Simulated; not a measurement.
Species: Ds. Configuration: [Rn] 5f14 6d9 7s1 (a chosen configuration; the ground configuration is not known).

Method: scalar-relativistic Kohn-Sham, PBEsol, spin-polarised, spherical densities, finite nucleus; open shells are filled with parallel spins first (spin-orbit coupling, left out, can overturn this in heavy ions); Fermi nuclear charge, rms radius 6.05 fm (estimated from 0.836 A^(1/3) + 0.57 fm); computed with a radial shooting solver on a logarithmic mesh with Libxc functionals.

Energy parts (eV):
| part | energy |
|---|---|
| total | -1215379.81 |
| kinetic | 1583226.69 |
| electron-nucleus | -3216949.34 |
| Hartree | 436016.27 |
| exchange-correlation | -17673.44 |

Orbitals (lengths in bohr, moments of r in powers of bohr; <r^-3> diverges for s and p1/2; r(max) is where P^2 peaks):
| orbital | occ. | eigenvalue (eV) | <1/r> | r(max) | <r^4> | <r^-3> |
|---|---|---|---|---|---|---|
| 1s up | 1 | -182861.6 | 178.4 | 0.005538 | 6.996e-08 | - |
| 1s down | 1 | -182861.6 | 178.4 | 0.005538 | 6.996e-08 | - |
| 2s up | 1 | -36886.64 | 42.15 | 0.03556 | 8.625e-06 | - |
| 2s down | 1 | -36886.60 | 42.15 | 0.03556 | 8.625e-06 | - |
| 2p up | 3 | -28084.63 | 30.60 | 0.03265 | 0.00001010 | 106300 |
| 2p down | 3 | -28084.60 | 30.60 | 0.03265 | 0.00001010 | 106300 |
| 3s up | 1 | -9828.947 | 15.09 | 0.1026 | 0.0003062 | - |
| 3s down | 1 | -9828.928 | 15.09 | 0.1026 | 0.0003062 | - |
| 3p up | 3 | -7473.999 | 11.96 | 0.1106 | 0.0004422 | 27760 |
| 3p down | 3 | -7473.980 | 11.96 | 0.1106 | 0.0004422 | 27760 |
| 3d up | 5 | -5985.528 | 10.80 | 0.09151 | 0.0003551 | 2504 |
| 3d down | 5 | -5985.502 | 10.80 | 0.09151 | 0.0003551 | 2504 |
| 4s up | 1 | -2770.956 | 6.606 | 0.2275 | 0.005741 | - |
| 4s down | 1 | -2770.923 | 6.606 | 0.2275 | 0.005741 | - |
| 4p up | 3 | -2008.281 | 5.422 | 0.2532 | 0.009144 | 7990 |
| 4p down | 3 | -2008.248 | 5.422 | 0.2532 | 0.009144 | 7990 |
| 4d up | 5 | -1441.744 | 4.857 | 0.2559 | 0.01113 | 677.9 |
| 4d down | 5 | -1441.706 | 4.857 | 0.2559 | 0.01113 | 677.9 |
| 4f up | 7 | -907.4599 | 4.502 | 0.2159 | 0.01027 | 158.9 |
| 4f down | 7 | -907.4242 | 4.502 | 0.2159 | 0.01027 | 158.9 |
| 5s up | 1 | -699.5158 | 3.122 | 0.4545 | 0.08445 | - |
| 5s down | 1 | -699.4463 | 3.122 | 0.4545 | 0.08445 | - |
| 5p up | 3 | -446.9754 | 2.568 | 0.5186 | 0.1527 | 2249 |
| 5p down | 3 | -446.9088 | 2.568 | 0.5186 | 0.1527 | 2249 |
| 5d up | 5 | -242.7443 | 2.187 | 0.5715 | 0.2675 | 166.9 |
| 5d down | 5 | -242.6701 | 2.187 | 0.5715 | 0.2673 | 166.9 |
| 5f up | 7 | -55.6869 | 1.729 | 0.6398 | 0.7566 | 27.24 |
| 5f down | 7 | -55.5549 | 1.730 | 0.6396 | 0.7500 | 27.28 |
| 6s up | 1 | -118.2273 | 1.396 | 0.9108 | 1.584 | - |
| 6s down | 1 | -117.9796 | 1.397 | 0.9105 | 1.575 | - |
| 6p up | 3 | -52.9314 | 1.065 | 1.109 | 4.270 | 418.9 |
| 6p down | 3 | -52.4471 | 1.069 | 1.108 | 4.206 | 422.2 |
| 6d up | 5 | -6.1274 | 0.6722 | 1.499 | 38.82 | 14.84 |
| 6d down | 4 | -5.2304 | 0.6759 | 1.489 | 40.33 | 15.13 |
| 7s up | 1 | -8.4583 | 0.4818 | 2.222 | 98.01 | - |
| 7s down | 0 | -7.4273 | 0.4770 | 2.222 | 107.1 | - |

The highest occupied level is 6d down at -5.230 eV. The configuration is held as typed, so some empty levels lie below it. Summed over all electrons, <r^2> = 79.29 bohr^2, which gives a Langevin (diamagnetic) susceptibility term of -62.8 x 10^-6 cm^3/mol. The spin density at the nucleus is 1225 e/bohr^3 (1s 3, 2s -1, 3s 1, 4s 1, 5s 0, 6s -30, 7s 1251).

Run time: the run behind this took 6 s on one thread (processor not recorded).
